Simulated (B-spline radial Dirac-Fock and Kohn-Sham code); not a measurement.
## X-ray scattering factor of Po⁵⁴⁺

System: the Po⁵⁴⁺ ion, 1s2 2s2 2p6 3s2 3p6 3d10 4s2.

Calculated with a radial atomic solver, using relativistic Hartree-Fock (Dirac-Fock) wave functions, averaged over the configuration. f₀ is the Fourier transform of the spherical electron density, S the Waller-Hartree incoherent function, and s = sin θ/λ.

```csv
s (Å⁻¹),f₀,S
0,30.000,0.000
0.05,29.985,0.017
0.1,29.942,0.067
0.15,29.869,0.150
0.2,29.768,0.265
0.25,29.639,0.410
0.3,29.482,0.583
0.35,29.299,0.782
0.4,29.091,1.005
0.45,28.858,1.248
0.5,28.602,1.510
0.6,28.024,2.078
0.7,27.369,2.687
0.8,26.648,3.321
0.9,25.872,3.965
1,25.054,4.611
1.1,24.206,5.251
1.2,23.336,5.885
1.4,21.574,7.129
1.6,19.830,8.346
1.8,18.152,9.536
2,16.568,10.689
2.5,13.108,13.319
3,10.400,15.544
3.5,8.400,17.442
4,7.002,19.080
5,5.430,21.682
6,4.604,23.558
```

f₀ starts at the number of electrons, 30, and has fallen to half at s ≈ 2.23 Å⁻¹. The sum of ⟨r²⟩ over the electrons is 0.7932 bohr².
